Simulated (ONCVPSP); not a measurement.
What one change does to a pseudopotential (nobelium, ONCV)

* Element: No
* Generator: ONCVPSP 4.0.1
* Type: optimised norm-conserving Vanderbilt (ONCV)
* Functional: PBEsol
* Relativity: fully relativistic
* Frozen core: [Xe] 4f14 5d10
* Valence charge: 24
* Reference configuration: 5f14 6s2 6p6 7s1 (charge +1)
* Partial waves: 6s+7s: rc 2.30 bohr, ncon 3, nbas 8, qcut 6.3 1/bohr, 2 projectors; 6p: rc 2.35 bohr, ncon 4, nbas 9, qcut 5.2 1/bohr, 2 projectors, debl 3.4 Ha; d scattering state at 0.22 Ha: rc 1.95 bohr, ncon 4, nbas 7, qcut 4.9 1/bohr, 2 projectors, debl 2.4 Ha; 5f: rc 0.85 bohr, ncon 4, nbas 8, qcut 12.9 1/bohr, 1 projector
* Local potential: polynomial inside 0.60 bohr (lpopt 4, dvloc0 0 Ha)
* Core correction: polynomial model core, fcfact 0.65

Open shells are filled in proportion to 2j + 1.

In the d channel the program set the typed energies aside and used 0.050, 2.450 Ha (j = l + 1/2; the other j can differ).

Change: f: rc 1.28.

Cutoffs: the cutoffs (Ha) at which the residual kinetic energy of the hardest occupied pseudo-wave falls to 1 and 0.1 mHa per electron; they do not see the model core or the augmentation charge, which bear on the density cutoff. Errors are all-electron minus pseudo energies relative to the spin-unpolarised reference configuration.

Question: Predict the effect on cutoff, ghosts and configuration errors.

Answer: The potential gets softer (230 Ha and 368 Ha → 69 Ha and 76 Ha); both files keep a bound ghost (d, p, s); of the 4 tests that both files solve, the error grows in 0 and shrinks in 1 by more than 15 % and 0.3 meV (median size 15.6 → 11.2 meV). A larger radius leaves more room for a smooth pseudo-wave, so fewer plane waves are needed.

| quantity | base | changed |
| --- | --- | --- |
| cutoff, loose | 230 Ha | 69 Ha |
| cutoff, tight | 368 Ha | 76 Ha |
| loose cutoff by channel | s 11 Ha, p 9.6 Ha, f 230 Ha | s 11 Ha, p 9.6 Ha, f 69 Ha |
| bound ghosts | s, p3/2, d5/2, p1/2, d3/2 | s, p3/2, d5/2, p1/2, d3/2 |
| GHOST(+) flags under 300 eV | s at 13.2 eV, p3/2 at 155.1 eV | s at 13.2 eV, p3/2 at 155.1 eV |
| error for 5f14 6s2 6p6 7s2, meV [ΔE -6.93 eV] | -0.4 | -0.4 |
| error for 5f14 6s2 6p6 7s0, meV [ΔE 12.87 eV] | +0.1 | 0.0 |
| error for 5f13 6s2 6p6 7s0, meV [ΔE 41.22 eV] | +31 | +22 |
| error for 5f14 6s2 6p5 7s2, meV [ΔE 26.08 eV] | -31 | -27 |
| s: phases at 2.33 bohr within 0.05 rad from the reference energy up to (Ha; the scan ends near 5) | 0.4 | 0.4 |
| p3/2: phases at 2.38 bohr within 0.05 rad from the reference energy up to (Ha; the scan ends near 5) | 4.7 | 4.7 |
| p1/2: phases at 2.38 bohr within 0.05 rad from the reference energy up to (Ha; the scan ends near 5) | 4.7 | 4.7 |
| d5/2: phases at 1.98 bohr within 0.05 rad from the reference energy up to (Ha; the scan ends near 5) | 4.6 | 4.6 |
| d3/2: phases at 1.98 bohr within 0.05 rad from the reference energy up to (Ha; the scan ends near 5) | 4.5 | 4.5 |
| rms error of d²Exc/dni dnj with the model core, mHa | 2.18 | 2.25 |

 A true bound ghost makes a file unfit for plane-wave use even where its test errors are small: the radial tests pick states by their node count and pass the ghost by.

Cost: of two timed runs behind this, the shorter took 12 s of wall time and the longer 13 s, on one thread (processor not recorded).
